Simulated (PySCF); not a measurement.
The numbers below are computed, except where a source is named.
## GeHCl2O

The system: GeHCl2O, a small molecule (built as: Ge site whose three back bonds go to OH, Cl, Cl); neutral, doublet. The structure, one conformer, was relaxed in the gas phase by PBE0-D3(BJ)/def2-SVP. No frequency run checks that it is a minimum.

SMILES: [OH][Ge]([Cl])[Cl]

Coordinates in Å:
```
Ge1     0.385   -0.008    0.589
O2     -1.126   -0.677   -0.048
Cl3     0.632    1.980   -0.269
Cl4     1.937   -1.334   -0.121
H5     -1.802    0.003   -0.171
```

EPR values by unrestricted B3LYP, IGLO-III on Cl O, def2-TZVP-core on Ge, pcH-1 on H (-core: s and p functions uncontracted, three tight s functions added).

Question: Predict g and the largest hyperfine couplings. Where does the spin sit?

Answer: g = 2.0018, 2.0041, 2.0083. The spin sits on Ge1 (59 %, bonded to 2 Cl + 1 O) by Mulliken populations.
```csv
atom,isotope,isotropic (MHz),"dipolar, principal values (MHz)"
Ge1,73Ge,-510.7,"-38.6, 19.2, 19.5"
Cl4,35Cl,32.4,"-32.6, -31.7, 64.3"
Cl3,35Cl,31.4,"-31.1, -30.4, 61.5"
O2,17O,-34.3,"-47.1, 23.1, 24.0"
H5,1H,-8.0,"-12.0, -3.0, 14.9"
```

Question: How do the isotropic couplings move with BHandHLYP?

Answer: Ge1 -510.7 to -536.0 MHz, Cl4 32.4 to 33.7 MHz, Cl3 31.4 to 33.7 MHz, O2 -34.3 to -39.6 MHz.

Hyperfine couplings lack scalar relativity, which matters from Cu on.

The 2 runs behind this took 2.1 min in all, one thread each of Arm Neoverse V2 on a shared host, launched as `OMP_NUM_THREADS=1 python cluster_run.py task.json out`.
